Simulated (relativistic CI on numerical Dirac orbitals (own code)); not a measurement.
**One change at a time: Db+**

Base calculation: Dirac-Coulomb-Breit CI, orbitals from a KLI potential per configuration, QED by a radiative potential, valence Slater integrals scaled by 0.85, P86 correlation energy added to each configuration.

Configuration list (outside the closed core [Rn] 5f14): 6d²7s², 6d³7s, 6d⁴, 6d²7s7p, 6d7s²7p, 6d³7p, 6d²7s7d, 6d7s²6f, 6d²7s7f, 6d7s²8s, 6d7s²8p, 6d³7d, 6d²7s8s, 7s²7p², 7s7p³, 7s7p²7d, 7s7p²7f, 6d²7p², 6d7p³, 6d6f7p², 6d7s7p², 6d7p²7d, 7s6f7p², 6d7p²7f. Double excitations out of closed p, d and f shells are left out; levels of such configurations are missing from the list, as are those of other unlisted configurations, and high levels can miss mixing partners. These lack a partner that the ground configuration has and come out too high: 6d7s²8s, 6d7s²8p.

The lowest level and the first level of each name with at least 55 % of one term (blank where a level has no safe partner in the second run):

| Level | Base (cm⁻¹) | Shift (cm⁻¹) |
| --- | --- | --- |
| 6d²7s² ³F2 | 0.0 | 0.0 |
| 6d²7s² ³P0 | 5135.4 | -72.3 |
| 6d²7s² ³F3 | 6341.3 | -7.6 |
| 6d²7s² ³P1 | 7846.2 | -107.9 |
| 6d³7s ⁵F1 | 10292.7 | -286.5 |
| 6d²7s² ³F4 | 10829.4 | -18.3 |
| 6d³7s ⁵F2 | 11980.7 | -290.1 |
| 6d³7s ⁵F3 | 14402.6 | -298.7 |
| 6d³7s ⁵F5 | 19425.9 | -298.3 |
| 6d³7s ⁵P1 | 21469.1 | -278.4 |
| 6d³7s ⁵P2 | 22077.6 | -245.2 |
| 6d³7s ⁵P3 | 24447.9 | -287.4 |
| 6d³7s ³G3 | 25436.6 | -305.8 |
| 6d³7s ³H6 | 32748.5 | -307.7 |
| 6d³7s ³F4 | 34805.7 |  |
| 6d²7s7p ⁵G°4 | 35972.1 | +340.9 |
| 6d⁴ ⁵D0 | 37748.7 | -439.8 |
| 6d³7s ³F3 | 37796.8 | -274.1 |
| 6d²7s7p ⁵D°0 | 38126.4 | +362.9 |
| 6d⁴ ⁵D1 | 39175.4 | -530.3 |
| 6d²7s7p ⁵D°1 | 40335.1 | +339.8 |
| 6d⁴ ⁵D2 | 40656.1 | -525.7 |

Correlation outside the listed configurations is missing or only estimated: errors of thousands of cm⁻¹ between configurations and terms are usual at this charge. Rates and lifetimes follow the computed energies and can be off by large factors. The fine structure of a lone outer electron comes out too small, for d and f at times inverted, and misplaced configurations move strength between like terms.

Q: One thing was changed in a second run, which moved the levels as shown. Which?
A. Breit term removed
B. self-excluded LDA correlation estimate
C. no correlation estimate
D. QED terms removed
E. configuration mixing switched off
F. one mean potential for all configurations

A: B. Self-excluded LDA correlation estimate. A correlation estimate moves all levels of a configuration together before mixing; mixed levels move by a weighted share.

LS names give the leading component of a level, which can be under half, so a name can repeat, a term be missing and a line seem to break the LS rules.

Cost: of two timed runs behind this, the shorter took 7.7 s of wall time and the longer 8.1 s, on one thread of Intel Xeon Platinum 8259CL (Skylake/Cascade Lake). The hosts were shared with other jobs.
